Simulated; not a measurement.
Values are calculated unless marked as measured or tabulated.
Species: neutral flerovium. Configuration: [Rn] 5f14 6d10 7s2 7p1 7d1 (a chosen configuration; the ground configuration is not known). Code: a radial shooting solver on a logarithmic mesh with Libxc functionals. Model: non-relativistic Kohn-Sham, r2SCAN, spin-polarised, spherical densities, point nucleus; open shells are filled with parallel spins first (spin-orbit coupling, left out, can overturn this in heavy ions); meta-GGA in the generalised Kohn-Sham scheme; relativity is left out, which matters for an element this heavy.

Normalised radial functions P(r) = r R(r), r in bohr:

```
   r/bohr * 6p down, o 7d up (the largest magnitude, 1.08, reaches the edge; | marks zero, & curves that meet)
 0.002559                             &
 0.003638                             &
 0.005173                             o*
 0.007356                             o *
  0.01046                             o  *
  0.01487                             o   *
  0.02115                             o    *
  0.03007                             o     *
  0.04276                             |o *
   0.0608                          *  |o
  0.08645                     *       |o
   0.1219                         *   o
   0.1734                            o|      *
   0.2465                            o|        *
   0.3506                     *       |o
   0.4985               *             | o
   0.7088                             o      *
    1.008                          o  |                          *
    1.433                           o |                     *
    2.038                             |o      *
    2.897                             |*   o
     4.12                             *      o
    5.858                             *        o
    8.329                             *       o
    11.84                             *     o
    16.84                             * o
    23.95                             &
```

6p down: eigenvalue -72.992 eV, 4 radial nodes at r = 0.0519, 0.140, 0.305, 0.644 bohr, <r> = 1.20 bohr, 90 % of the charge inside 1.70 bohr. 7d up: eigenvalue -0.702 eV, 4 radial nodes at r = 0.120, 0.298, 0.677, 1.87 bohr, <r> = 8.13 bohr, 90 % of the charge inside 12.9 bohr.

Run time: the run behind this took 0.27 s on one thread of Arm Neoverse V2. The host was shared with other jobs.
